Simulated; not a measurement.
Reaction (substitution at a C–C bond): `CC(F)([SiH3])Br` + `O[CH2][ZnH]` → `CO[CH2][ZnH]` + `FC([SiH3])Br`

Gas-phase electronic energies from the program, PBE0-D4/def2-TZVP geometries. CBS: MP2 limit from def2 TZ/QZ plus the TZ coupled-cluster correction, frozen cores. DFT in def2-TZVPP. B3LYP here is the variant with VWN-RPA as its local correlation; programs differ in this. For Br outer-core shells are correlated without core-valence functions, which leaves a few kJ/mol of doubt a bond. Scalar relativity is left out up to krypton. One conformer a species, not always the lowest.

`CC(F)([SiH3])Br`:

```xyz
11

C     0.612    1.306    0.028
C     0.491   -0.159    0.343
F     0.629   -0.335    1.700
Si   -1.106   -1.025   -0.246
Br    1.975   -1.133   -0.522
H     1.568    1.694    0.382
H     0.537    1.475   -1.047
H    -0.197    1.846    0.528
H    -1.050   -2.451    0.144
H    -2.260   -0.351    0.407
H    -1.199   -0.868   -1.717
```

`O[CH2][ZnH]`:

```xyz
7

O    -1.157    0.755    0.604
C    -0.305   -0.378    0.389
Zn    1.313    0.067   -0.653
H    -1.553    0.997   -0.235
H    -0.871   -1.222   -0.027
H     0.009   -0.700    1.386
H     2.565    0.480   -1.463
```

`CO[CH2][ZnH]`:

Cartesian coordinates in Å:
```
C 1.562 0.442 -0.195
O 0.275 0.566 0.344
C -0.608 -0.436 -0.129
Zn -2.353 -0.121 0.716
H 2.177 1.244 0.216
H 2.014 -0.526 0.067
H 1.547 0.527 -1.291
H -0.217 -1.437 0.115
H -0.679 -0.396 -1.228
H -3.718 0.138 1.386
```

`FC([SiH3])Br`:

Cartesian coordinates in Å:
```
F -0.126 1.243 -1.475
C 0.022 0.921 -0.156
Si -0.220 -0.945 0.138
Br 1.821 1.404 0.428
H -0.638 1.563 0.429
H -1.578 -1.321 -0.336
H -0.100 -1.190 1.594
H 0.820 -1.675 -0.622
```

```tsv
level	ΔE (kJ/mol)
PBE0-D4	48.6
B3LYP	39.3
HF/def2-TZVPP	30.7
HF/CBS(def2)	30.1
```

(1) What does CCSD(T)/CBS give? (Estimate.)

Largest T1 diagnostic among the species: 0.014.

Answers

(1) The calculation gave: +51.5 kJ/mol. The listed levels differ from it by -2.9, -12.2, -20.8, -21.4 kJ/mol.

In def2-TZVPP, CCSD(T) changes the Hartree–Fock value by +16.2 kJ/mol (the triples alone add +2.2 kJ/mol) and MP2 changes it by +21.4 kJ/mol. The D4 term adds +5.2 kJ/mol with B3LYP and +2.7 kJ/mol with PBE0; it sums over pairs of atoms, weighted by their polarisabilities, and B3LYP, whose exchange is more repulsive, gets the larger term.

CCSD(T)/CBS has its own doubt, a few kJ/mol and more with outer-core shells, so smaller differences from it don't rank the levels.

Wall-clock times of runs on species here (7 to 11 atoms): PBE0-D4/def2-TZVPP single point (4 runs), 2.4 to 8 s each on 2 to 4 threads; PBE0-D4/def2-TZVP relaxation (4 runs), 9.5 to 25 s each on 2 to 4 threads, plus one NVIDIA H100 GPU for one of the runs; CCSD(T)/def2-TZVPP single point (2 runs), 4.2 to 94 s each on 2 to 4 threads, plus one NVIDIA H100 GPU for one of the runs; PBE0-D4/def2-TZVP vibrational analysis (2 runs), 85 to 98 s each on 2 to 4 threads. They ran on various AMD EPYC and Arm Neoverse processors. The hosts and some GPUs were shared, so the times are rough. The program was a development build.
